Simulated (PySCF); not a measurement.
# Static response to an electric field

Species: C4H8O2Si2.
Atom-mapped SMILES: `[SiH3:1][O:2][SiH2:3][c:4]1[cH:5][cH:6][cH:7][o:8]1` (hydrogens: H9, H10, H11 on Si1; H12, H13 on Si3; H14 on C5; H15 on C6; H16 on C7)

Cartesian coordinates in Å at the GFN2-xTB level; atoms count from 1:
```
atom  x, y, z in Å
Si1    3.0713    0.3245   -0.3825
O2     1.8873   -0.5546    0.2822
Si3    0.6236   -1.3344    0.9211
C4    -0.9115   -0.3388    0.5238
C5    -1.1187    0.8488   -0.1284
C6    -2.5104    1.0877   -0.1160
C7    -3.0578    0.0298    0.5437
O8    -2.1079   -0.8315    0.9316
H9     2.6180    1.7145   -0.4231
H10    4.2387    0.1604    0.4808
H11    3.2885   -0.2152   -1.7232
H12    0.5783   -2.6548    0.2905
H13    0.8546   -1.4054    2.3650
H14   -0.3597    1.4680   -0.5615
H15   -3.0293    1.9241   -0.5385
H16   -4.0727   -0.2140    0.7905
```

Level: CAM-B3LYP/def2-SVPD (PySCF), static field, nuclei fixed, core orbitals frozen in the response. The polarisability tensor in these axes (au):

```
x   121.73  -6.89  -1.27
y    -6.89  95.32 -10.33
z    -1.27 -10.33  82.20
```

Task: Diagonalise the tensor; give its mean and Δα, where Δα² is half the sum of the squared differences of the eigenvalues.

Result: Principal values 76.09, 99.71 and 123.46 au; mean 99.75 au = 14.78 Å³ = 16.45 × 10⁻⁴⁰ C²·m²/J; Δα = 41.03 au (41 % of the mean).

Task: What is the dipole moment, and where does it point?

Result: (-0.30, 0.88, -0.47) D, 1.04 D in size, pointing from the negative to the positive side. Measured along this direction, the outermost atoms are H12 and H13 at the negative end and H15 at the positive end.

Task: Rayleigh depolarisation ratio (linearly polarised light, static tensor)?

Result: ρ = 3Δα²/(45ᾱ² + 4Δα²) = 5050.3/(447778 + 6733.8) = 0.0111.

Task: Directions of the eigenvectors, and the extent of the frame along each?

Result: Largest value along (0.97, -0.25, 0.03), where the nuclei span 7.94 Å; middle along (0.23, 0.83, -0.51), 4.46 Å; least along (0.10, 0.50, 0.86), 2.69 Å. The response follows the extents in order.

Task: What molar refraction does this α imply?

Result: Lorentz–Lorenz: R = (4π/3)N_A α = 2.5225 cm³/(mol·Å³) × 14.78 Å³ = 37.3 cm³/mol, in the limit of long wavelengths.

Task: In TDDFT the mean static polarisability is Σ f/ω² over all singlet excitations (ω in hartree). How much of it do the 8 lowest give? Their energies (eV) and oscillator strengths: 5.95, 0.3195; 6.26, 0.0005; 6.50, 0.0023; 6.88, 0.0004; 7.29, 0.0154; 7.36, 0.0098; 7.44, 0.0056; 7.49, 0.0077.

Result: They add up to 7.27 au, 7.3 % of the 99.75 au; the largest single term is 6.69 au, from the state at 5.95 eV. Terms in order: 6.69, 0.01, 0.04, 0.01, 0.21, 0.13, 0.08, 0.10 au. Higher excitations give the rest. The strengths listed sum to 0.361.

The structure is a single GFN2-xTB conformer in the gas phase; no vibrational or solvent corrections.

The TDDFT CAM-B3LYP/def2-SVPD run behind this (16 atoms in its input) took 81 s of wall time on one thread of Arm Neoverse V1, with a peak memory of 1 GiB. The host was shared with other jobs.
